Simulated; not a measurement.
Pulling on the B1–H2 bond in CH5BSe (SMILES CB[SeH]) (multiplicity 1 held, fragments rigid). Energies count from the point at 1.189 Å.
Geometry at that point (charge 0, multiplicity 1):
| atom | x (Å) | y (Å) | z (Å) |
|---|---|---|---|
| B | -0.1528 | -0.5534 | 1.0626 |
| H | -1.1320 | -0.5894 | 1.7355 |
| C | 1.1691 | -1.2645 | 1.4816 |
| H | 0.9786 | -2.3331 | 1.6320 |
| H | 1.4936 | -0.8885 | 2.4585 |
| H | 2.0000 | -1.1608 | 0.7826 |
| Se | -0.2340 | 0.4253 | -0.5976 |
| H | -1.6347 | 0.8649 | -0.4932 |

Restricted levels (R-, RO-) in cc, def2 and unpolarised 6-31G sets keep to the state of the molecule at rest. Unrestricted levels (U-) break spin symmetry where that is lower. Levels need not reach the same state.

Frozen-core correlation. Filled d and f shells under p-block atoms count as core.

The values were computed with an electronic-structure code (Gaussian orbitals).

Question: One of these levels gives 137.95 kcal/mol for the energy at R = 3.804 Å. Name it.
(A) R-MP2/cc-pVDZ
(B) R-HF/cc-pVDZ
(C) R-CCSD(T)/cc-pVDZ
(D) U-SCS-MP2/cc-pVDZ

Answer: A, R-MP2/cc-pVDZ. The others give 168.98 (R-HF/cc-pVDZ), 104.63 (U-SCS-MP2/cc-pVDZ), 92.40 (R-CCSD(T)/cc-pVDZ). With the bond this far stretched, restricted CCSD(T) breaks down and falls below unrestricted CCSD(T), while R-HF and R-MP2 end far too high: these are failures of the methods on a closed-shell reference, not the bond's true energy.

Doubts at one or more of the structures used: a restricted determinant that unrestricted orbitals would lower (R-HF/cc-pVDZ, R-MP2/cc-pVDZ, R-CCSD(T)/cc-pVDZ); a spin-contaminated determinant (U-SCS-MP2/cc-pVDZ); other coupled-cluster roots lie near (R-CCSD(T)/cc-pVDZ); T1 above 0.05 (R-CCSD(T)/cc-pVDZ).

The program is a quantum-chemistry and plane-wave code.
